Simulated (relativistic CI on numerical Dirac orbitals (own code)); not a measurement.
One change at a time: Fr IX

Base calculation: Dirac-Coulomb-Breit CI, separate exchange-only KLI orbitals for each configuration, model QED (radiative potential, 1s self-energy scaled to tabulated hydrogen-like ionisation energies), unscaled Slater integrals.

CI space (outside the closed core [Xe] 4f14): 5d¹⁰6s, 5d¹⁰6p, 5d¹⁰6d, 5d⁹6s², 5d¹⁰5f, 5d¹⁰6f, 5d⁹6s5f, 5d¹⁰6g, 5d¹⁰7s, 5d⁹6s6p, 5d¹⁰7p, 5d⁹6s5g, 5d¹⁰7d, 5d¹⁰5g, 5d¹⁰8s, 5d¹⁰8p, 5d⁹6s6d, 5d¹⁰8d, 5d⁹6s7s, 5d⁹6s7p. Double excitations out of closed p, d and f shells are left out; levels of such configurations are missing from the list, as are those of other unlisted configurations, and high levels can miss mixing partners.

Variants: (1) valence Slater integrals scaled by 0.9; (2) Breit term removed; (3) non-relativistic limit. Shifts of the energy above 5d¹⁰6s ²S1/2, in cm⁻¹, for the lowest level and the first level of each name with at least 55 % of one term (blank where a level changes its place among those of its configuration and J or its character, or is not in the variant):

| Level | Base | Δ(1) | Δ(2) | Δ(3) |
| --- | --- | --- | --- | --- |
| 5d¹⁰6s ²S1/2 | 0 | 0 | 0 | 0 |
| 5d¹⁰6p ²P°1/2 | 126338 | +892 | -364 | -21175 |
| 5d¹⁰6p ²P°3/2 | 187762 | +775 | +328 | -82599 |
| 5d¹⁰5f ²F°5/2 | 303575 | +142 | +1157 | -110446 |
| 5d¹⁰5f ²F°7/2 | 305751 | +140 | +1335 | -112622 |
| 5d⁹6s² ²D5/2 | 324838 | +141 | -497 | +137481 |
| 5d⁹6s² ²D3/2 | 363724 | +386 | +383 | +98595 |
| 5d¹⁰6d ²D3/2 | 373603 | -322 | +562 | -91199 |
| 5d¹⁰6d ²D5/2 | 380614 | -17 | +774 | -98210 |
| 5d¹⁰7s ²S1/2 | 439334 | +76 | +578 | -57158 |
| 5d⁹6s6p ⁴F°3/2 | 470100 | +2162 | -288 | +72492 |
| 5d⁹6s6p ⁴D°1/2 | 486211 | +959 | -194 |  |
| 5d⁹6s6p ⁴F°9/2 | 490032 | +1727 | -380 | +52560 |
| 5d¹⁰7p ²P°1/2 | 493097 | +213 | +366 | -63845 |

At this charge configurations can still be misplaced by up to about 7 % of their energy. Levels and lines within the n = 5 or 6 shells can be off by up to 10 % or somewhat more, and those that change n by about 2 %, since core polarisation is missing. Levels that differ in their count of f electrons can be misplaced by several ten thousand cm⁻¹, since the correlation energy of f electrons is missing or only estimated; rates across such gaps can be off by orders of magnitude.

Ionisation energy from the two ground configurations alone: base 120.436 eV; Breit term removed 120.525 eV. The NIST ASD value (theoretical) is 120 eV.

LS names give the leading component of a level, which can be under half, so a name can repeat, a term be missing and a line seem to break the LS rules.

Timing: 4 timed runs behind this took 1.1 to 1.5 s of wall time each, on one thread of AMD EPYC 9R45 (Zen 5). The hosts were shared with other jobs.
